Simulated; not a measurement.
The dubnium ion Db3+, 102 electrons, occupied as [Rn] 5f14 6d1 7f1 (not the ground configuration).

All-electron calculation, non-relativistic Kohn-Sham, SCAN, spin-polarised, spherical densities, point nucleus; open shells are filled with parallel spins first (spin-orbit coupling, left out, can overturn this in heavy ions); meta-GGA in the generalised Kohn-Sham scheme; relativity is left out, which matters for an element this heavy. Program: a radial shooting solver on a logarithmic mesh with Libxc functionals.

Energy parts (hartree):
total: -35129.8482
kinetic: 35123.7634
electron-nucleus: -83223.3978
Hartree: 13511.9859
exchange-correlation: -542.1997

Orbitals (lengths in bohr, moments of r in powers of bohr; <r^-3> diverges for s and p1/2; r(max) is where P^2 peaks):
orbital  occ.  eigenvalue (hartree)      <r>    r(max)      <r^2>  <r^-3>
1s up       1             -4863.164  0.01439  0.009559  0.0002765       -
1s down     1             -4863.164  0.01439  0.009559  0.0002765       -
2s up       1             -868.3029  0.05990   0.05148   0.004200       -
2s down     1             -868.3026  0.05990   0.05148   0.004200       -
2p up       3             -843.7026  0.05044   0.03982   0.003074   42530
2p down     3             -843.7020  0.05044   0.03982   0.003074   42530
3s down     1             -229.8901   0.1476    0.1379    0.02479       -
3s up       1             -229.8900   0.1476    0.1379    0.02479       -
3p down     3             -217.4013   0.1396    0.1289    0.02249    9898
3p up       3             -217.4012   0.1396    0.1289    0.02249    9898
3d up       5             -194.0996   0.1204    0.1001    0.01683    1826
3d down     5             -194.0994   0.1204    0.1001    0.01683    1826
4s up       1             -63.32499   0.3073    0.2955     0.1061       -
4s down     1             -63.32445   0.3072    0.2955     0.1061       -
4p up       3             -57.25276   0.3049    0.2914     0.1052    2732
4p down     3             -57.25205   0.3049    0.2914     0.1052    2732
4d up       5             -45.91142   0.2974    0.2777     0.1013   471.3
4d down     5             -45.91038   0.2974    0.2778     0.1013   471.3
4f up       7             -30.10286   0.2770    0.2300    0.08851   130.1
4f down     7             -30.10179   0.2770    0.2300    0.08851   130.1
5s up       1             -15.36454   0.6133    0.5886     0.4195       -
5s down     1             -15.36236   0.6133    0.5886     0.4195       -
5p up       3             -12.80112   0.6320    0.6004     0.4474   717.4
5p down     3             -12.79880   0.6319    0.6004     0.4472   717.4
5d up       5              -8.21650   0.6796    0.6270     0.5231   108.3
5d down     5              -8.21333   0.6794    0.6270     0.5226   108.3
6s up       1              -3.18946    1.353     1.238      2.036       -
6s down     1              -3.17426    1.351     1.238      2.030       -
5f up       7              -2.62500   0.8435    0.6959     0.8378   19.74
5f down     7              -2.61688   0.8411    0.6957     0.8322   19.82
6p up       3              -2.43890    1.487     1.339      2.469   115.1
6p down     3              -2.41846    1.480     1.338      2.442   116.2
6d up       1              -1.31195    1.914     1.647      4.131   11.12
7f up       1              -0.30126    7.241     7.473      59.50  0.2904

The highest occupied level is 7f up at -8.198 eV. The electron density at the nucleus is 8.393e+05 e/bohr^3.

Empty levels of this run are not shown, since the potential may be unsettled where no density lies.

The run behind this needed 0.42 s of wall time on one thread (processor not recorded).
